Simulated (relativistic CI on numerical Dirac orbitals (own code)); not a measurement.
# Cn⁺: what numerical and physical settings do to a radial Dirac CI calculation

Reference input:

```
atom Cn  Z=112  charge=1  electrons=111
nucleus A=285  rms_radius_fm=6.0716
hamiltonian dirac-coulomb  breit=on  qed=on  c_scale=1
orbitals kli  potential=per-configuration
slater_scale 1
correlation none
mixing on
grid step=0.0125 r_max=161.8
scf mixing=0.4 start=green max_iterations=150 tolerance=2e-08 node_fill=0.05
configurations
  [Rn] 5f14 6d10 7s
  [Rn] 5f14 6d9 7s2
end
```

Computed lowest total energy -47191.07056 Ha, first excitation 9220.6 cm⁻¹, 26 SCF steps. Runs with settings changed; * marks those that are bad on purpose (the QED terms keep the true α when c is scaled):

```
                                                           Changed        Outcome  Lowest level   ΔE (Ha)  First excitation (cm⁻¹)  SCF steps                                                    Message
                                             speed of light × 1.25      converged  6d¹⁰7s ²S1/2      2930                  35783.5         24                                                           
             SCF tolerance 1e-05, node fill of the KLI weights 0.5      converged  6d⁹7s² ²D5/2    0.0183                  10009.1         21                                                           
end of the grid at 80.9 bohr, SCF tolerance 1e-10, SCF mixing 0.05      converged  6d⁹7s² ²D5/2  -1.1e-08                   9220.6         56                                                           
 start potential previous, iteration limit 30, speed of light × 10      converged  6d¹⁰7s ²S1/2      6230                  84426.4         22                                                           
                                   end of the grid at 12.94 bohr *  not converged                                                          13                                    orbital 6d5/2 not found
                               configuration list: no such shell *        refused                                                           0  configuration [Rn] 5f14 6d9 2d2: l must be smaller than n
```

With so few configurations and no correlation the model can put configurations in the wrong order.
